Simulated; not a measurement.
Reactions of CH$_{5}$AlFNO, SMILES `[NH2][AlH][O]CF`.

Isolated molecules relaxed with PBE0-D4/def2-TZVP; ΔE leaves out vibrations. CCSD(T)/CBS adds triple-zeta CCSD(T) − MP2 to the extrapolated MP2 energy (def2 sets, frozen cores). This one scheme is used for every species. Functionals use def2-TZVPP. No spin–orbit coupling; open shells (•) take unrestricted orbitals. For Ga, Ge, Se outer-core shells are correlated without core-valence functions, which leaves a few kJ/mol of doubt a bond. Scalar relativity is left out up to krypton. One conformer a species, not always the lowest.

```json
{"reaction": "`[NH2][AlH][O]CF` → `[CH]F` + `[NH2][AlH][OH]`", "HF/CBS(def2) (kcal/mol)": "77.9", "PBE-D4 (kcal/mol)": "90.1", "PBE0-D4 (kcal/mol)": "92.0", "CCSD(T)/CBS(def2) (kcal/mol)": "85.1"}
{"reaction": "`[NH2][AlH][O]CF` + `N[SiH](O)S` → `[OH][AlH][O]CF` + `N[SiH](N)S`", "HF/CBS(def2) (kcal/mol)": "-0.4", "PBE-D4 (kcal/mol)": "-1.6", "PBE0-D4 (kcal/mol)": "-1.5", "CCSD(T)/CBS(def2) (kcal/mol)": "-1.4"}
{"reaction": "`[NH2][AlH][O]CF` + H₂Se → `[NH2][AlH][SeH]` + `OCF`", "HF/CBS(def2) (kcal/mol)": "5.8", "PBE-D4 (kcal/mol)": "2.5", "PBE0-D4 (kcal/mol)": "2.2", "CCSD(T)/CBS(def2) (kcal/mol)": "3.8"}
{"reaction": "`[NH2][AlH][O]CF` + `C#C[SiH2]S` → `[NH2][AlH][SiH2]S` + `C#COCF`", "HF/CBS(def2) (kcal/mol)": "69.5", "PBE-D4 (kcal/mol)": "57.5", "PBE0-D4 (kcal/mol)": "59.7", "CCSD(T)/CBS(def2) (kcal/mol)": "68.0"}
{"reaction": "`[NH2][AlH][O]CF` + HCl → `[NH2][AlH][Cl]` + `OCF`", "HF/CBS(def2) (kcal/mol)": "-7.9", "PBE-D4 (kcal/mol)": "-7.7", "PBE0-D4 (kcal/mol)": "-8.2", "CCSD(T)/CBS(def2) (kcal/mol)": "-6.9"}
{"reaction": "`[NH2][AlH][O]CF` → `[NH2][AlH]`• + `[O]CF`•", "HF/CBS(def2) (kcal/mol)": "92.0", "PBE-D4 (kcal/mol)": "110.0", "PBE0-D4 (kcal/mol)": "112.8", "CCSD(T)/CBS(def2) (kcal/mol)": "123.5"}
{"reaction": "`[NH2][AlH][O]CF` + `[CH3][GaH][NH2]` → `[CH3][GaH][NH]CF` + `[NH2][AlH][OH]`", "HF/CBS(def2) (kcal/mol)": "0.0", "PBE-D4 (kcal/mol)": "-3.0", "PBE0-D4 (kcal/mol)": "-2.7", "CCSD(T)/CBS(def2) (kcal/mol)": "-3.0"}
{"reaction": "`[NH2][AlH][O]CF` + `[OH][GeH3]` → `[NH2][AlH][OH]` + `FC[O][GeH3]`", "HF/CBS(def2) (kcal/mol)": "0.8", "PBE-D4 (kcal/mol)": "-0.1", "PBE0-D4 (kcal/mol)": "0.2", "CCSD(T)/CBS(def2) (kcal/mol)": "-0.4"}
{"reaction": "`[NH2][AlH][O]CF` + `C[SiH](C)C#N` → `C[SiH](C)[AlH][NH2]` + `N#COCF`", "HF/CBS(def2) (kcal/mol)": "75.5", "PBE-D4 (kcal/mol)": "61.3", "PBE0-D4 (kcal/mol)": "64.1", "CCSD(T)/CBS(def2) (kcal/mol)": "72.3"}
{"reaction": "`[NH2][AlH][O]CF` + `OBF` → `FBOCF` + `[NH2][AlH][OH]`", "HF/CBS(def2) (kcal/mol)": "3.7", "PBE-D4 (kcal/mol)": "4.4", "PBE0-D4 (kcal/mol)": "4.3", "CCSD(T)/CBS(def2) (kcal/mol)": "3.7"}
```

Largest T1 diagnostic: 0.021, for `[O]CF`•.

Wall-clock times of runs on species here (2 to 15 atoms): PBE0-D4/def2-TZVPP single point (25 runs), 0.2 to 4.8 s each on 2 to 4 threads; PBE-D4/def2-TZVPP single point (25 runs), 0.25 to 4.2 s each on 2 to 4 threads; PBE0-D4/def2-TZVP relaxation (25 runs), 0.65 to 74 s each on 2 to 4 threads; CCSD(T)/def2-TZVPP single point (25 runs), 0.25 s to 21 min each on 2 to 4 threads, plus one NVIDIA H100 GPU for 2 of the runs; PBE0-D4/def2-TZVP vibrational analysis (22 runs), 1.5 s to 3.1 min each on 2 to 4 threads. They ran on various AMD EPYC, Arm Neoverse and Intel Xeon processors (where recorded). Some hosts and some GPUs were shared with other jobs. The program was a development build.
